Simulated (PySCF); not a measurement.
Screening by computed properties: pick the candidate that meets the target.

Species are written as SMILES; each is one conformer at its optimised geometry, gas phase, non-relativistic unless stated; the electronic structure was computed with PySCF and density fitting.

The conformers computed, where there is a choice (atom-mapped SMILES and torsion angles):
- `[CH:1]#[C:2][CH2:3][Si@H:4]([O:5][CH:6]=[CH2:7])[C:8]([F:9])([F:10])[F:11]`: C2–C3–Si4–O5 167°, C3–Si4–O5–C6 71°, Si4–O5–C6–C7 3°, C3–Si4–C8–F9 163°
- `[CH3:1][C:2]#[C:3][SiH2:4][N:5]([SiH3:6])[SiH2:7][PH2:8]`: C3–Si4–N5–Si6 118°, Si4–N5–Si7–P8 100°, H–P8–Si7–N5 -159°, H–P8–Si7–N5 -66°
- `[N:1]#[C:2][Si:3]1([N:4]([SiH3:5])[SiH3:6])[CH2:7][CH2:8][CH2:9]1`: C2–Si3–N4–Si5 82°
- `[CH3:1][C:2](=[O:3])[c:4]1[cH:5][n:6][n:7]([SiH:8]([CH3:9])[CH3:10])[n:11]1`: C1–C2–C4–C5 180°, N6–N7–Si8–C9 -60°
- `[CH3:1][C@@H:2]([Cl:3])[CH2:4][C@H:5]([CH2:6][F:7])[CH:8]([F:9])[F:10]`: C1–C2–C4–C5 -175°, C2–C4–C5–C6 -57°, C4–C5–C6–F7 -50°, C4–C5–C8–F9 -57°

Question: Wanted: HOMO–LUMO gap between 6.3 eV and 7.4 eV (PBE0/pcSseg-1) and dipole moment above 2.1 D (PBE0/pcSseg-1), at GFN2-xTB geometries. Which candidate meets both?
A. `CC#C[SiH2]N([SiH3])[SiH2]P`
B. `C#CC[Si@H](OC=C)C(F)(F)F`
C. `C([Si]1(CCC1)N([SiH3])[SiH3])#N`
D. `CC1=CC2=C(C=C1)C=NN2`
E. `c1(C(=O)C)cnn([SiH](C)C)n1`

Answer: C. Computed values:
```
                        species  HOMO–LUMO gap  dipole moment
           CC1=CC2=C(C=C1)C=NN2        5.75 eV         2.17 D
     c1(C(=O)C)cnn([SiH](C)C)n1        6.04 eV         4.25 D
     CC#C[SiH2]N([SiH3])[SiH2]P        6.60 eV         2.01 D
C([Si]1(CCC1)N([SiH3])[SiH3])#N        7.30 eV         3.90 D
       C#CC[Si@H](OC=C)C(F)(F)F        7.50 eV         3.41 D
```

Question: Wanted: HOMO energy above -8.3 eV (PBE0/pcSseg-1) and smallest rotational constant above 0.54 GHz (GFN2-xTB), at GFN2-xTB geometries. Which candidate meets both?
A. `C#CC[Si@H](OC=C)C(F)(F)F`
B. `CC1=C[P+](C)(C)C(C)=C1`
C. `C1C[Si](N([SiH3])[SiH3])(C#N)C1`
D. `C[C@@H](Cl)C[C@H](CF)C(F)F`

Answer: C. Computed values:
```csv
species,HOMO energy,smallest rotational constant
CC1=C[P+](C)(C)C(C)=C1,-11.14 eV,0.902 GHz
C[C@@H](Cl)C[C@H](CF)C(F)F,-8.66 eV,0.569 GHz
C1C[Si](N([SiH3])[SiH3])(C#N)C1,-7.96 eV,0.694 GHz
C#CC[Si@H](OC=C)C(F)(F)F,-7.53 eV,0.512 GHz
```

Timing: 7 timed runs behind this (PBE0/pcSseg-1 NMR shielding; inputs of 18 to 23 atoms) took 25 s to 3.1 min of wall time each (median 61 s), on one thread of AMD EPYC 9R45 or Arm Neoverse N1 (where recorded). Some hosts were shared, so the times are rough.
